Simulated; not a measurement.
The numbers below are computed, except where a source is named.
All-electron atom: Rf4+ in [Rn] 5f14.

Level of theory: scalar-relativistic Kohn-Sham, BLYP, spin-polarised, spherical densities, finite nucleus; Fermi nuclear charge, rms radius 5.95 fm (estimated from 0.836 A^(1/3) + 0.57 fm) (a radial shooting solver on a logarithmic mesh with Libxc functionals).

Energy parts (eV):
part                       energy
total                 -1046538.32
kinetic                1308943.94
electron-nucleus      -2717210.34
Hartree                 377861.91
exchange-correlation    -16133.83

Orbitals (lengths in bohr, moments of r in powers of bohr):
[
 {"orbital": "1s", "occ.": "2", "eigenvalue (eV)": "-157696.0", "<1/r>": "156.3", "<r^2>": "0.0001811"},
 {"orbital": "2s", "occ.": "2", "eigenvalue (eV)": "-31020.70", "<1/r>": "36.93", "<r^2>": "0.002660"},
 {"orbital": "2p", "occ.": "6", "eigenvalue (eV)": "-24453.69", "<1/r>": "28.36", "<r^2>": "0.002576"},
 {"orbital": "3s", "occ.": "2", "eigenvalue (eV)": "-8157.341", "<1/r>": "13.40", "<r^2>": "0.01713"},
 {"orbital": "3p", "occ.": "6", "eigenvalue (eV)": "-6382.655", "<1/r>": "11.05", "<r^2>": "0.01949"},
 {"orbital": "3d", "occ.": "10", "eigenvalue (eV)": "-5128.645", "<1/r>": "10.07", "<r^2>": "0.01645"},
 {"orbital": "4s", "occ.": "2", "eigenvalue (eV)": "-2250.750", "<1/r>": "5.875", "<r^2>": "0.07717"},
 {"orbital": "4p", "occ.": "6", "eigenvalue (eV)": "-1674.315", "<1/r>": "4.963", "<r^2>": "0.09386"},
 {"orbital": "4d", "occ.": "10", "eigenvalue (eV)": "-1196.396", "<1/r>": "4.466", "<r^2>": "0.1013"},
 {"orbital": "4f", "occ.": "14", "eigenvalue (eV)": "-725.7182", "<1/r>": "4.123", "<r^2>": "0.09406"},
 {"orbital": "5s", "occ.": "2", "eigenvalue (eV)": "-562.4186", "<1/r>": "2.745", "<r^2>": "0.3083"},
 {"orbital": "5p", "occ.": "6", "eigenvalue (eV)": "-375.1225", "<1/r>": "2.303", "<r^2>": "0.4036"},
 {"orbital": "5d", "occ.": "10", "eigenvalue (eV)": "-208.1278", "<1/r>": "1.943", "<r^2>": "0.5373"},
 {"orbital": "6s", "occ.": "2", "eigenvalue (eV)": "-115.7738", "<1/r>": "1.176", "<r^2>": "1.441"},
 {"orbital": "6p", "occ.": "6", "eigenvalue (eV)": "-71.3375", "<1/r>": "0.9065", "<r^2>": "2.280"},
 {"orbital": "5f", "occ.": "14", "eigenvalue (eV)": "-56.0340", "<1/r>": "1.415", "<r^2>": "1.036"}
]

The highest occupied level is 5f at -56.034 eV. The density falls to 0.001 e/bohr^3 at r = 3.06 bohr. The electron density at the nucleus is 1.952e+07 e/bohr^3 (large components only). For comparison, the ionisation energy in NIST's Atomic Spectra Database is 64 eV (theoretical). In exact Kohn-Sham theory the highest level is minus the ionisation energy, but local and semilocal functionals leave it too shallow, through self-interaction and a potential that decays too fast; potentials with the right tail come closer. Summed over all electrons, <r^2> = 42.85 bohr^2, which gives a Langevin (diamagnetic) susceptibility term of -33.9 x 10^-6 cm^3/mol.

Beside tabulated values, note that scalar-relativistic runs lack spin-orbit coupling.

The calculation behind this needed 0.45 s of wall time on one thread (processor not recorded).
